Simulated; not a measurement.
Reaction (cleavage of the Ga–Al bond): `[CH3][Al]([Cl])[GaH2]` + `[OH][AlH2]` → `[AlH2][O][GaH2]` + `[CH3][AlH][Cl]`

Program: an electronic-structure code. Geometries: PBE0-D4/def2-TZVP. ΔE: electronic, gas phase. CBS: MP2 limit from def2 TZ/QZ plus the TZ coupled-cluster correction, frozen cores. This one scheme is used for every species. Functionals use def2-TZVPP. HSE06 is defined as in plane-wave codes. For Ga outer-core shells are correlated without core-valence functions, which leaves a few kJ/mol of doubt a bond. Scalar relativity is left out up to krypton.

Problem. Is it downhill or uphill in electronic energy at CCSD(T)/CBS, and by how much? (An estimate is asked.)

Solution. The program gave: Downhill: ΔE = -0.58 eV.

Problem. What do these levels give: revPBE-D4, B97M-V, HSE06-D4, revPBE, BHLYP, CAM-B3LYP? (Best estimate.)

Solution. Computed: revPBE-D4 -0.44, B97M-V -0.73, HSE06-D4 -0.46, revPBE -0.42, BHLYP -0.67, CAM-B3LYP -0.68 eV.

Largest T1 diagnostic among the species: 0.015.

In def2-TZVPP, CCSD(T) changes the Hartree–Fock value by +0.14 eV (the triples alone add +0.01 eV) and MP2 changes it by +0.06 eV. From BLYP to BHLYP (50 % exact exchange), in def2-TZVPP and without D4, ΔE moves by −0.09 eV.

Wall times of runs on species here (5 to 9 atoms): revPBE-D4/def2-TZVPP single point (4 runs), 0.5 to 2.9 s each on 2 threads; PBE0-D4/def2-TZVP vibrational analysis (4 runs), 22 to 65 s each on 2 threads, plus one NVIDIA H100 GPU for one of the runs. They ran on AMD EPYC 7R13 or Arm Neoverse V2 (where recorded). Some hosts and some GPUs were shared with other jobs. The program was a development build.
